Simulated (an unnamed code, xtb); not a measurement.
**Isomers of C5H6Se2 in order of energy**

5 gas-phase structures of C5H6Se2, from a drawn sample of its isomers (lower ones may exist). Each was relaxed with GFN2-xTB:

A. `CC1=C[Se]C=C[Se]1`, a singlet
B. `[SeH]Cc1cc[se]c1`, a singlet
C. `CC=C1[Se]C=C[Se]1`, a singlet
D. `C[Se]c1cc[se]c1`, a singlet
E. `C=C1[Se]C=C(C)[Se]1`, a singlet

Problem. Which do you expect lowest at r2SCAN-D4/def2-SVP, and how would the others follow?

Solution. Calculated order at r2SCAN-D4/def2-SVP: B (0.0), D (10.5), E (54.1), C (57.1), A (66.2) kJ/mol. Less than 1 kcal/mol parts E and C, so the order within that pair means little.

Energies above the lowest of each column, in kJ/mol; the last columns are at PBE-D3(BJ)/def2-SVP geometries (a dash: not run or not comparable):

```tsv
structure	GFN2-xTB	HF/STO-3G	r2SCAN-D4/def2-SVP	PBE-D3(BJ)/def2-SVP	CCSD(T)/def2-SVP + ΔMP2/def2-TZVPP
B	0.0	23.3	0.0	0.0	0.0
D	17.0	0.0	10.5	8.1	0.4
E	66.6	24.0	54.1	52.2	46.6
C	62.4	25.8	57.1	53.8	–
A	78.3	47.4	66.2	62.3	–
```

CCSD(T)/def2-SVP + ΔMP2/def2-TZVPP has B and D within 1 kcal/mol of each other at the bottom, and every level picks one of them. Flexible structures stand in one conformer each, not always the lowest. Frequencies (GFN2-xTB) were run for B, D, E alone. The ΔMP2 step shifts differences by up to 13.4 kJ/mol, which makes them less sure. ΔMP2 is the change of the MP2 energy from the smaller to the larger basis.

Over these structures GFN2-xTB departs from r2SCAN-D4/def2-SVP by 4.0 kJ/mol on average once a common shift is removed. The r2SCAN-D4/def2-SVP energy: about 3 s on a shared host (unnamed code).

Hardware for the timed runs behind this: 4 threads of Arm Neoverse V1. The machines were shared, and the unnamed code was a development build.
